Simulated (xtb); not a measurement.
xtb input:

```bash
xtb mol.xyz --gfnff --opt tight --chrg 0 --uhf 1
```
mol.xyz:
```
3

Ca    -0.00000000    -0.00000000    -0.64726545
O      0.00000000     0.00000000     1.33220972
H      0.00000000     0.00000000     2.28763111
```

Task: What final total energy does it print?

Result: -0.33606 Eh (GFN-FF).
